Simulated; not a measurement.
The francium ion Fr57+, 30 electrons, occupied as [Ar] 3d10 4s2. Calculated with a radial shooting solver on a logarithmic mesh with Libxc functionals: scalar-relativistic Kohn-Sham, LDA (Slater exchange, VWN5 correlation), spin-polarised, spherical densities, finite nucleus; Fermi nuclear charge, rms radius 5.6951 fm.

Normalised radial functions P(r) = r R(r), r in bohr:

```
   r/bohr * 3s, o 4s (the largest magnitude, 2.87, reaches the edge; | marks zero, & curves that meet)
0.0007295                             | o *
0.0008225                             | o *
0.0009274                             |  o*
 0.001046                             |  o *
  0.00117                             |  o *
 0.001319                             |  o  *
 0.001487                             |  o  *
 0.001676                             |   o *
 0.001875                             |   o  *
 0.002114                             |   o  *
 0.002384                             |    o  *
 0.002666                             |    o  *
 0.003006                             |    o   *
 0.003389                             |    o   *
 0.003821                             |     o  *
 0.004274                             |     o   *
 0.004819                             |     o   *
 0.005434                             |     o   *
 0.006127                             |     o   *
 0.006853                             |     o   *
 0.007726                             |     o   *
 0.008711                             |    o   *
 0.009822                             |    o  *
  0.01099                             |   o  *
  0.01239                             |  o  *
  0.01397                             | o *
  0.01562                             |o*
  0.01761                             &
  0.01986                          *o |
  0.02239                       * o   |
  0.02504                     *  o    |
  0.02824                  *   o      |
  0.03184                *    o       |
   0.0359              *     o        |
  0.04015             *      o        |
  0.04527             *      o        |
  0.05104               *      o      |
  0.05709                  *     o    |
  0.06437                      *    o |
  0.07258                            *|o
  0.08183                             |    &
  0.09153                             |        o  *
   0.1032                             |           o     *
   0.1164                             |            o         *
   0.1312                             |           o             *
   0.1467                             |         o                *
   0.1654                             |    o                    *
   0.1865                            o|                      *
   0.2103                     o       |                  *
   0.2352               o             |             *
   0.2652           o                 |         *
   0.2991         o                   |     *
   0.3345         o                   |   *
   0.3771            o                | *
   0.4252                o            |*
   0.4794                    o        *
   0.5363                        o    *
   0.6046                          o  *
   0.6817                            o*
   0.7686                             &
   0.8597                             &
   0.9694                             &
```

3s: eigenvalue -7703.1 eV, 2 radial nodes at r = 0.0173, 0.0740 bohr, <r> = 0.158 bohr, 90 % of the charge inside 0.231 bohr. 4s: eigenvalue -3815.1 eV, 3 radial nodes at r = 0.0170, 0.0695, 0.183 bohr, <r> = 0.310 bohr, 90 % of the charge inside 0.438 bohr.

Time and hardware: the calculation behind this took 0.16 s of wall time on one thread (processor not recorded).
